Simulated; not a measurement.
In3+, 46 electrons, occupied as [Kr] 4d10. Method: non-relativistic Kohn-Sham, r2SCAN, spin-polarised, spherical densities, point nucleus; meta-GGA in the generalised Kohn-Sham scheme; relativity is left out, which matters for an element this heavy; computed with a radial shooting solver on a logarithmic mesh with Libxc functionals.

Local quantities along the radius. ELF = 1/(1 + alpha^2) is the electron localisation function; alpha = (tau - tau_W)/tau_unif compares the Pauli kinetic energy density with that of the uniform gas (summed over spins).

```
   r/bohr * ELF (the largest magnitude, 0.999, reaches the edge; | marks zero)
 0.002236 |                                                      *
 0.002911 |                                                      *
 0.003791 |                                                      *
 0.004897 |                                                      *
 0.006377 |                                                      *
 0.008303 |                                                      *
  0.01081 |                                                      *
  0.01397 |                                                     *
  0.01819 |                                                    *
  0.02368 |                                                *
  0.03059 |                                   *
  0.03983 |                   *
  0.05186 |                 *
  0.06753 |                             *
  0.08724 |                                       *
   0.1136 |                                      *
   0.1479 |                       *
   0.1926 |                  *
   0.2488 |                                 *
    0.324 |                                         *
   0.4218 |                              *
   0.5493 |         *
   0.7096 |                            *
   0.9239 |                                          *
    1.203 |                                     *
    1.554 |                      *
    2.024 |      *
    2.635 |*
    3.431 *
```

On this mesh the ELF has minima near r = 0.046, 0.17, 0.55 bohr, which separate the shells, and maxima near 0.100 (0.75), 0.32 (0.77), 0.92 (0.78).

Cost: the calculation behind this needed 0.27 s of wall time on one thread of Arm Neoverse N1. The host was shared with other jobs, which can slow a run.
